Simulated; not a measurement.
The nuclear charge of the nobelium ion No2+ is varied continuously with 100 electrons held in [Rn] 5f14. Method: Dirac Kohn-Sham, PBE, spin-unpolarised, spherical densities, point nucleus; computed with a radial shooting solver on a logarithmic mesh with Libxc functionals. By the Hellmann-Feynman theorem dE/dZ = E(electron-nucleus)/Z, the electronic potential at the nucleus.

Z      E (hartree)  E(electron-nucleus)/Z (hartree)   HOMO  e(HOMO) (eV)  <r> HOMO (bohr)
101.5  -36332.2056                         -953.518  5f7/2       -12.437            1.119
101.6  -36427.6519                         -955.410  5f7/2       -13.822            1.109
101.7  -36523.2877                         -957.306  5f7/2       -15.238            1.099
101.8  -36619.1134                         -959.207  5f7/2       -16.683            1.090
101.9  -36715.1292                         -961.111  5f7/2       -18.156            1.081
102    -36811.3357                         -963.019  5f7/2       -19.656            1.072
102.1  -36907.7332                         -964.932  5f7/2       -21.182            1.064
102.2  -37004.3222                         -966.848  5f7/2       -22.734            1.056
102.3  -37101.1031                         -968.769  5f7/2       -24.310            1.049
102.4  -37198.0762                         -970.695  5f7/2       -25.910            1.041
102.5  -37295.2422                         -972.624  5f7/2       -27.533            1.034
102.6  -37392.6013                         -974.559  5f7/2       -29.179            1.027
102.7  -37490.1541                         -976.497  5f7/2       -30.847            1.020
102.8  -37587.9010                         -978.441  5f7/2       -32.537            1.014
102.9  -37685.8425                         -980.389  5f7/2       -34.248            1.007
103    -37783.9789                         -982.341  5f7/2       -35.980            1.001

The central difference of E at Z = 102 is -963.020 hartree, to compare with the third column; the second derivative is -19.1 hartree.

Timing: 16 timed runs behind this took 0.28 to 0.29 s of wall time each (median 0.29 s), on one thread (processor not recorded).
